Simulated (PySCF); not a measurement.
**Orbital energies and ionisation energy**

1-ethylpyrazole, C5H8N2.
SMILES with atom numbers: `[CH3:1][CH2:2][n:3]1[cH:4][cH:5][cH:6][n:7]1` (hydrogens: H8, H9, H10 on C1; H11, H12 on C2; H13 on C4; H14 on C5; H15 on C6)

Geometry (PBE0-D3(BJ)/def2-SVP, Å), atoms numbered from 1 in this order:
```
atom  x, y, z in Å
C1    -2.1735    0.2263    0.1880
C2    -1.1643   -0.5656   -0.6217
N3     0.2014   -0.2169   -0.2944
C4     1.1017   -0.9545    0.3989
C5     2.2410   -0.1804    0.5161
C6     1.9082    1.0185   -0.1493
N7     0.6722    0.9809   -0.6294
H8    -3.1992   -0.0427   -0.1049
H9    -2.0305    1.3026    0.0180
H10   -2.0572    0.0292    1.2643
H11   -1.3047   -0.3881   -1.6989
H12   -1.2732   -1.6465   -0.4497
H13    0.8687   -1.9590    0.7463
H14    3.1750   -0.4471    1.0041
H15    2.5234    1.9051   -0.3002
```

Level: CAM-B3LYP/def2-SVPD (PySCF). Frontier orbitals with their largest atomic shares (Löwdin; up to four atoms above 4 %):

| orbital | ε (eV) | main atoms |
| --- | --- | --- |
| HOMO−3 | -11.53 | C1 26 %, C2 23 %, H10 11 %, H9 10 % |
| HOMO−2 | -9.69 | N7 64 %, C6 11 %, N3 10 %, C5 5 % |
| HOMO−1 | -8.51 | N7 25 %, C6 23 %, N3 20 %, C4 19 % |
| HOMO | -8.36 | ? |
| LUMO | 1.28 | C2 17 %, C4 13 %, H12 12 %, C1 11 % |
| LUMO+1 | 1.57 | C4 20 %, N3 15 %, N7 14 %, C5 10 % |
| LUMO+2 | 2.03 | C1 19 %, C5 13 %, H8 10 %, C4 10 % |

What vertical ionisation energy does ΔSCF give, and how far is −ε(HOMO) from it?

ΔSCF: 9.13 eV (881 kJ/mol; threshold wavelength 136 nm); ⟨S²⟩ of the doublet left behind is 0.781, against 0.75 for a pure doublet. −ε(HOMO) is 8.36 eV, 0.77 eV below it. For the exact functional −ε(HOMO) would equal the first vertical ionisation energy; CAM-B3LYP (range-separated hybrid) falls short of its own ΔSCF value by 8 %.

On which atoms does the HOMO lie?

C5 (aromatic CH carbon) 34 %, N3 (pyrrole-type nitrogen) 17 %, C4 (aromatic CH next to a ring nitrogen) 15 %, N7 (pyridine-type nitrogen) 12 %, so no atom holds as much as 40 %. The HOMO−1 lies 0.15 eV lower.

Shift the occupied levels rigidly so that −ε(HOMO) equals the ΔSCF value. What binding energies result?

The shift is +0.77 eV: HOMO 9.13, HOMO−1 9.28, HOMO−2 10.46, HOMO−3 12.30 eV. A rigid shift is only a rough guide to the deeper ionisations.

How many of the 10 lowest singlet excitations (vertical TDDFT, same level) lie below the ionisation energy?

All 10; they run from 6.57 to 8.16 eV.

What total energies stand behind the ΔSCF value?

E(N) = -304.46443 Eh and E(N − 1) = -304.12893 Eh at the same geometry, 0.33550 Eh apart.

With α = 71.7 au, estimate the like-pair dispersion coefficient by London's formula C6 = (3/4)α²I.

I = 0.3355 Eh, so C6 ≈ 1290 au, a rough estimate.

One conformer (not necessarily the lowest) at the PBE0-D3(BJ)/def2-SVP geometry, without solvent, vibrations or thermal averaging.

Time and hardware: the TDDFT CAM-B3LYP/def2-SVPD run behind this (15 atoms in its input) took 2.2 min on one thread (processor not recorded).
